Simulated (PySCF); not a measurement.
Polarisability and C₆ of Fm(91+) (fermium, charge +91)

[He] 2s2 2p5, 2P determinant. Calculation: PySCF 2.14, in an even-tempered Gaussian basis (18 s from 84 bohr⁻², ratio 2.2; 13 p from 110 bohr⁻², ratio 2.2; 5 d from 410 bohr⁻², ratio 2.4; 5 f from 620 bohr⁻², ratio 2.4; 4 g from 930 bohr⁻², ratio 2.4); the spin-free X2C one-electron Hamiltonian (Gaussian nucleus). Coupled (time-dependent) response in atomic units; α is the mean over directions.

```tsv
method	mean α (bohr³)	α xx, yy, zz	C₆ (like pair)	S(−4)
UHF	9.476e-06	1.383e-05, 7.299e-06, 7.299e-06	4.447e-08	7.484e-11
PBE0	9.487e-06	1.384e-05, 7.310e-06, 7.310e-06	4.452e-08	7.574e-11
```

S(−4) is the Cauchy moment in α(ω) = α(0) + S(−4) ω² + …

Spin-orbit coupling is absent.

α(iu) at UHF:

```tsv
u (hartree)	α(iu) (bohr³)
0	9.476e-06
70.0	9.148e-06
140	8.471e-06
280	7.237e-06
420	6.281e-06
560	5.451e-06
700	4.710e-06
1050	3.254e-06
1400	2.293e-06
2100	1.260e-06
3500	5.291e-07
```

A single London oscillator, α(iu) = α/(1 + u²/ω²), gives C₆ = (3/4) ω α². Matching the computed C₆ needs ω = 4 × 4.447e-08 / (3 × 9.476e-06²) = 660 hartree.

For an ion, C₆ is the dispersion term alone; charge-induced terms of lower order in 1/R come first.

The components differ because the open shell of this determinant is not spherical; for a pure term their mean is the scalar polarisability.

Spin-orbit coupling, absent here, splits the open shell strongly.
